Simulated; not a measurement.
Trend from Rf+ to Hs+: ionisation energy by Delta-SCF between NIST ground configurations, and size. Method: scalar-relativistic Kohn-Sham, PBE, spin-unpolarised, spherical densities, point nucleus; computed with a radial shooting solver on a logarithmic mesh with Libxc functionals.

species	configuration	IE (eV)	NIST (eV)	kind	-e(HOMO) (eV)	outermost	<r> outermost (bohr)	r at 0.001 e/bohr^3 (bohr)
Rf+	[Rn] 5f14 6d1 7s2	13.674	14.35	theory	9.362 (6d)	7s	3.02	4.55
Db+	[Rn] 5f14 6d2 7s2	17.019	14	theory	10.613 (6d)	7s	2.89	4.51
Sg+	[Rn] 5f14 6d3 7s2	17.994	17.1	semi-emp.	11.807 (6d)	7s	2.78	4.45
Bh+	[Rn] 5f14 6d4 7s2	18.918	17.5	semi-emp.	12.961 (6d)	7s	2.68	4.38
Hs+	[Rn] 5f14 6d5 7s2	19.806	18.2	semi-emp.	14.088 (6d)	7s	2.59	4.30

Reference values: NIST Atomic Spectra Database (exp. = measured, semi-emp. = semi-empirical, theory = theoretical value adopted there). Spin polarisation and multiplet splitting are left out, so open shells lie too high by an amount that depends on their filling. Spin-orbit splitting is averaged out at the scalar-relativistic level.

Beside tabulated values, note that spin-unpolarised runs miss the spin-polarisation part of the exchange energy of open shells, and scalar-relativistic runs lack spin-orbit coupling.

Cost: 10 timed runs behind this took 0.21 to 0.24 s of wall time each (median 0.23 s), on one thread (processor not recorded).
